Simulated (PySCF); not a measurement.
Someone meant to run CAMB3LYP/6-31G, TDA (PySCF) on H$_{4}$GeMgO (SMILES [OH][Mg][GeH3]), singlet, at a GFN2-xTB geometry (such geometries of metal compounds can be far from the true shape).

Here is a job for PySCF.
```python
from pyscf import gto, scf, dft, tdscf

mol = gto.Mole()
mol.atom = '''
    Mg   -0.374688    1.190342   -0.343930
    O    -0.382291    2.346290   -1.571827
    H    -0.398683    3.011940   -2.247794
    Ge    0.211736   -0.976620    0.522188
    H     1.047107   -1.824913   -0.410027
    H     1.036286   -1.049660    1.789384
    H    -0.905672   -1.939961    0.860201
'''
mol.basis = 'sto-3g'
mol.charge = 0
mol.spin = 0
mol.verbose = 3
mol.build()

mf = dft.RKS(mol)
mf.xc = 'camb3lyp'
mf.kernel()
td = mf.TDA()
td.nstates = 5
td.kernel()
td.analyze()
```

What the program printed (banner, timings and long lists left out):

```
converged SCF energy = -2327.20129973613
Excitation energies (eV)
[6.13424526 6.44826982 7.85654476 7.86607476 7.99734548]

** Singlet excitation energies and oscillator strengths **
Excited State   1:      6.13425 eV    202.12 nm  f=0.0038
Excited State   2:      6.44827 eV    192.28 nm  f=0.0203
Excited State   3:      7.85654 eV    157.81 nm  f=0.0004
Excited State   4:      7.86607 eV    157.62 nm  f=0.0031
Excited State   5:      7.99735 eV    155.03 nm  f=0.0155
```

**Question.** Diagnose this run.

**Answer.** A minimal basis was used for excited states. The run ends without an error and gives excitation energies of 6.13, 6.45, 7.86, 7.87, 8.00 eV, where the correct input gives 5.60, 5.77, 5.84, 6.52, 6.64 eV. Mend: 6-31G.
```diff
 '''
-mol.basis = 'sto-3g'
+mol.basis = '6-31g'
 mol.charge = 0
```
